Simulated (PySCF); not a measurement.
Stepwise substitution at one centre (In N(CH3)2-H). Gas-phase values, no solvent. One relaxed conformer stands for each flexible species; it need not be the lowest. Strings in code marks are SMILES.

The HOMO from two functionals at the same geometries (CAM-B3LYP-D3(BJ)/def2-SVP), both in PySCF: PBE-D3(BJ)/def2-TZVP and TPSSh-D3(BJ)/def2-TZVP. 

| species | TPSSh-D3(BJ)/def2-TZVP (eV) |
|---|---|
| 0 of 3 N(CH3)2 replaced by H (`C[N](C)[In]([N](C)C)[N](C)C`) | -4.93 |
| 1 of 3 N(CH3)2 replaced by H (`C[N](C)[InH][N](C)C` (C–N–In–N torsion -170°, N–In–N–C torsion 9°)) | -4.93 |
| 2 of 3 N(CH3)2 replaced by H (`C[N](C)[InH2]`) | -5.31 |
| 3 of 3 N(CH3)2 replaced by H | -7.63 |

Question: What does PBE-D3(BJ)/def2-TZVP give for each?

Answer: 
- 0 of 3 N(CH3)2 replaced by H (`C[N](C)[In]([N](C)C)[N](C)C`): -4.38
- 1 of 3 N(CH3)2 replaced by H (`C[N](C)[InH][N](C)C` (C–N–In–N torsion -170°, N–In–N–C torsion 9°)): -4.40
- 2 of 3 N(CH3)2 replaced by H (`C[N](C)[InH2]`): -4.83
- 3 of 3 N(CH3)2 replaced by H: -6.99
Over these rows, drawn at random from the members with no instability flagged (it was tested for open shells, ions and some series alone), PBE minus TPSSh-D3(BJ): mean +0.55 eV, from +0.48 eV to +0.64 eV.
